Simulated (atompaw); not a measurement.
**PBEsol PAW (atompaw) dataset for Mo, scalar-relativistic all-electron reference.**

```
Element                 : molybdenum (Mo)
Generator               : atompaw 4.2.0.5
Type                    : PAW
Functional              : PBEsol
Relativity              : scalar-relativistic
Frozen core             : [Kr]
Valence charge          : 6
Reference configuration : 4d6 5s0 5p0
Partial waves           : 5s (bound, empty): rc 2.35 bohr; 5s channel at 0.55 Ry: rc 2.95 bohr; 5p (bound, empty): rc 2.95 bohr; 5p channel at 4.85 Ry: rc 2.95 bohr; 4d (bound): rc 2.95 bohr; 4d channel at 4.4 Ry: rc 2.95 bohr
Local potential         : bessel scheme, radius 2.90 bohr
Core correction         : smooth core density matched at 1.90 bohr
Augmentation charge     : gaussian compensation charge, radius 2.65 bohr; PAW radius 2.95 bohr; waves and projectors: custom rrkj vanderbiltortho
```

Does this generation succeed?

No. atompaw 4.2.0.5 stopped with "atompaw: The overlap operator has at least one negative eigenvalue!": the overlap operator built from these waves and projectors is not positive definite.

Time and hardware: the atompaw run behind this lasted 8.5 s of wall time on one thread (processor not recorded).
